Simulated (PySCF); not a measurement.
Compound: W(CMe)Me3, C5H12W (singlet state).
Bonds: W1–C2, W1–C7, W1–C11, W1–C15, C2–C3. Hydrogens: H4, H5, H6 on C3; H8, H9, H10 on C7; H12, H13, H14 on C11; H16, H17, H18 on C15.

Theory: PBE0-D3(BJ)/def2-SVP geometry optimisation, gas phase, def2 core potentials past Kr in PySCF.

Question: What internal coordinates does the optimisation give?

Answer: 
```csv
bond,length (Å)
W1–C2,1.751
"W1–C7, W1–C11, W1–C15",2.111
C2–C3,1.470
"C3–H4, C3–H5, C3–H6",1.103
C7–H8 and 8 like bonds,1.106
```

Bonds in one row agree within 0.01 Å and their mean is given. A selection of angles:
```csv
angle,degrees
C2–W1–C7,102.2
C7–W1–C11,115.8
W1–C2–C3,179.9
C2–C3–H4,111.3
H4–C3–H5,107.6
W1–C7–H8,110.1
W1–C7–H9,113.1
H8–C7–H9,108.7
H8–C7–H10,108.4
```

W1 (tungsten bonded to 4 C) is distorted tetrahedral (angles from 102.1° to 115.8°). The 4 C–W bonds span 1.751 Å (W1–C2) to 2.111 Å (W1–C7), a spread of 0.360 Å.

Point group: near C3v, missed by 0.22 Å at most; the miss may be what the optimiser left on a soft mode (C3 holds within 0.08 Å). Whether it is a minimum is left open (no frequencies).

Hardware: one thread, Arm Neoverse V1 (aarch64), shared host with 32 logical CPUs at a one-minute load of 13. Cost: 2.6 min wall, 0.66 GiB resident at most. This is the geometry optimisation.
